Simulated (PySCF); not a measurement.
Al(H)2(Me)(AsH3) (CH8AlAs), SMILES [AsH3].[CH3][AlH2] (of its parts, which are bonded in the computed structure), neutral, multiplicity 1. The structure is a stationary point at ωB97X-D3(BJ)/def2-SVP. The structure was generated by enumeration; whether it is a known compound was not checked.

These are ωB97X-D3(BJ)/def2-SVP run with PySCF values and carry that method's errors.

Harmonic wavenumbers (cm⁻¹): 84, 90, 115, 206, 214, 299, 402, 493, 563, 631, 721, 747, 789, 933, 1037, 1039, 1231, 1442, 1444, 1885, 1898, 2333, 2347, 2350, 3044, 3134, 3142. Rotational constants (GHz): 10.24, 2.063, 1.816; symmetry number 1.

**Question.** Work out the zero-point energy and the ideal-gas rigid-rotor harmonic-oscillator thermochemistry at 298.15 K and 1 atm.

**Answer.** ZPE = ½ Σ hcν = ½ × 32612 cm⁻¹ = 195.06 kJ/mol. H − E(el) = 218.17 kJ/mol. Entropy in J/(mol K): translation 168.66, rotation 111.00, vibration 82.86, total 362.52. G − E(el) = 110.08 kJ/mol. Cp = 115.84 J/(mol K). Modes under 150 cm⁻¹ make the vibrational entropy uncertain.
